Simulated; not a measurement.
Basis sets compared for C4H4MnO10⁻ (relaxed from a model of cis-[Mn(H2O)2(ox)2]-, whose bonding it doesn't keep). The state is a quintet with charge -1. Geometry PBE-D4/def2-SVP. The program on 2 threads of AMD EPYC 7R13 on a shared host and a share (18 GiB) of an NVIDIA H100 80GB HBM3; times are rough, and most runs start from earlier orbitals.

Cartesian coordinates in Å:
```
C 0.884 -1.886 -1.655
C 1.767 -2.320 -0.435
C -2.035 1.178 1.503
C -1.295 0.586 2.750
Mn 0.038 -0.400 0.549
O -0.511 1.601 -2.004
O 1.277 1.317 -0.114
O -0.041 -0.996 -1.299
O 1.054 -2.303 -2.786
O 2.654 -3.150 -0.532
O 1.446 -1.664 0.672
O -1.522 0.708 0.364
O -2.954 1.972 1.576
O -1.639 0.833 3.892
O -0.276 -0.188 2.402
H -1.193 1.567 -1.285
H -0.426 0.628 -2.176
H 0.687 1.576 -0.914
H 2.085 0.940 -0.510
```

Single mean-field runs in def2-TZVP are fitted with def2-universal-jkfit. In the quintet geometry the species has come apart into loosely held pieces.

```json
{"level": "PBE-D4/def2-SVP", "functions": "247", "energy (Eh)": "-2056.4488", "HOMO (eV)": "-2.25", "LUMO (eV)": "-0.19", "wall time": "2.6 s"}
{"level": "PBE0-D4/def2-SVP", "functions": "247", "energy (Eh)": "-2056.4121", "HOMO (eV)": "-4.14", "LUMO (eV)": "0.01", "wall time": "2.6 s"}
```

Estimate the rows for PBE-D4/def2-TZVP (with forces), PBE0-D4/def2-TZVP.


```tsv
level	functions	energy (Eh)	HOMO (eV)	LUMO (eV)	wall time
PBE-D4/def2-TZVP (with forces)	503	-2057.6748	-2.63	-0.50	6.5 s
PBE0-D4/def2-TZVP	503	-2057.6304	-4.42	-0.03	3.8 s
```
